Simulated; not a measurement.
cis-Ni(MeOH)2(malonaldehydate)2 (C8H14NiO6). The state is a triplet with charge 0. Geometry PBE-D4/def2-SVP.

Cartesian coordinates in Å:
```
C -2.073 0.884 -2.070
C 0.827 -1.794 -2.336
C -1.446 -0.169 2.571
C -1.298 -1.568 2.608
C -0.735 -2.344 1.568
C 1.177 2.666 -0.009
C 2.263 2.274 0.807
C 2.517 0.953 1.219
Ni 0.021 0.015 0.073
O -1.916 0.121 -0.871
O 1.218 -0.633 -1.600
O -1.083 0.638 1.651
O -0.241 -1.937 0.475
O 0.245 1.939 -0.464
O 1.826 -0.094 0.980
H -2.245 0.649 -0.110
H -3.149 1.034 -2.305
H -1.618 0.298 -2.892
H -1.552 1.861 -2.002
H 1.938 -0.876 -0.977
H 1.647 -2.133 -3.006
H -0.038 -1.506 -2.966
H 0.514 -2.618 -1.662
H -1.957 0.299 3.451
H -1.675 -2.099 3.494
H -0.731 -3.453 1.728
H 1.139 3.750 -0.292
H 2.978 3.051 1.113
H 3.447 0.791 1.823
```

B3LYP takes the VWN-RPA correlation. Single mean-field runs in def2-TZVP are fitted with def2-universal-jkfit. At HF/STO-3G the charge 0 triplet is spin-contaminated (final ⟨S²⟩ up to 3.29, 2.00 for a pure state).

Q: Estimate the α-spin orbital energies around the gap (eV) with HF/STO-3G, PBE-D4/def2-SVP, PBE-D4/def2-TZVP, B3LYP-D4/def2-TZVP, PBE0-D4/def2-TZVP.

A: 
```
orbital  HF/STO-3G  PBE-D4/def2-SVP  PBE-D4/def2-TZVP  B3LYP-D4/def2-TZVP  PBE0-D4/def2-TZVP
 HOMO−9     -11.63            -6.88             -7.10               -8.88              -9.35
 HOMO−8     -10.97            -6.58             -6.81               -8.76              -9.16
 HOMO−7     -10.29            -6.11             -6.30               -8.63              -9.10
 HOMO−6      -9.80            -5.89             -6.20               -8.17              -8.53
 HOMO−5      -9.28            -5.58             -5.91               -7.95              -8.27
 HOMO−4      -7.83            -5.57             -5.87               -7.76              -8.07
 HOMO−3      -7.67            -5.21             -5.42               -6.66              -6.96
 HOMO−2      -6.89            -4.97             -5.21               -6.29              -6.54
 HOMO−1      -5.47            -4.62             -4.88               -6.27              -6.49
   HOMO      -5.07            -4.17             -4.40               -6.18              -6.43
   LUMO       5.22            -1.88             -2.10               -1.40              -1.18
 LUMO+1       8.58            -1.86             -2.07               -1.36              -1.13
 LUMO+2      10.26             0.37             -0.01                0.55               0.87
 LUMO+3      11.47             1.20              0.66                1.30               1.66
 LUMO+4      11.65             1.33              0.92                1.49               1.83
 LUMO+5      12.98             1.45              0.98                1.49               1.84
 β HOMO      -1.93            -4.41             -4.73               -6.14              -6.35
 β LUMO       5.22            -2.49             -2.83               -1.40              -1.18
```

Cost: 5 timed runs behind this (inputs of 29 atoms) took 3.1 to 5.5 s of wall time each (median 5 s), on one NVIDIA H100 GPU, with 2 threads of AMD EPYC 7R13. Of these: PBE-D4/def2-SVP single point, 3.8 s; PBE0-D4/def2-TZVP single point, 5 s; B3LYP-D4/def2-TZVP single point, 5.5 s; PBE-D4/def2-TZVP single point, 5.5 s. Launch command: `dft run in.yaml --threads 2 --pin off --events-out ev --progress --plain --max-ram 22528MiB --backend cuda --devices 0, --max-vram 18GiB`. Each time covers all that its run computed. The hosts and some GPUs were shared with other jobs. The program was a development build.
